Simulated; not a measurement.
The same molecule with X = Al, Ga, In. PBE0-D4/def2-TZVP geometries, multiplicity 1.

Elements past krypton have def2 core potentials. Scalar relativity is left out up to krypton.

```csv
X,molecule,mean X–F bond length / Å,mean X–O bond length / Å,HOMO energy (B3LYP/def2-TZVPP) / eV,LUMO energy (B3LYP/def2-TZVPP) / eV,LUMO energy (PBE/def2-TZVPP) / eV
Ga,`FC(F)(F)C1=CC(C(F)(F)F)=[O+][Ga-]([F])([F])[O]1`,1.736,1.905,-8.98,-4.14,-4.67
In,`FC(F)(F)C1=CC(C(F)(F)F)=[O+][In-]([F])([F])[O]1`,1.924,2.109,-8.76,-3.94,-4.48
```

Give the row for X = Al, `FC(F)(F)C1=CC(C(F)(F)F)=[O+][Al-]([F])([F])[O]1`. (Best estimate.)

Computed: 
| X | molecule | mean X–F bond length / Å | mean X–O bond length / Å | HOMO energy (B3LYP/def2-TZVPP) / eV | LUMO energy (B3LYP/def2-TZVPP) / eV | LUMO energy (PBE/def2-TZVPP) / eV |
| --- | --- | --- | --- | --- | --- | --- |
| Al | `FC(F)(F)C1=CC(C(F)(F)F)=[O+][Al-]([F])([F])[O]1` | 1.640 | 1.819 | -8.91 | -4.06 | -4.61 |

From Al to In the mean X–F bond length rises at each step, by 0.284 Å in all; the mean X–O bond length rises at each step, by 0.290 Å in all; the HOMO energy (B3LYP/def2-TZVPP) isn't monotonic: highest at In, lowest at Ga; the LUMO energy (B3LYP/def2-TZVPP) isn't monotonic: highest at In, lowest at Ga; the LUMO energy (PBE/def2-TZVPP) isn't monotonic: highest at In, lowest at Ga. Bonds lengthen as the atom grows down the group.

B3LYP here is the variant with VWN-RPA as its local correlation; programs differ in this.

Wall times of runs on species here (17 atoms): PBE0-D4/def2-TZVPP single point (3 runs), 2.1 to 5.5 s each; PBE0-D4/def2-TZVP relaxation (3 runs), 12 s to 1.7 min each. They ran on one NVIDIA H100 GPU, with 11 threads of AMD EPYC 7R13. The hosts were shared with other jobs. The program was a development build.
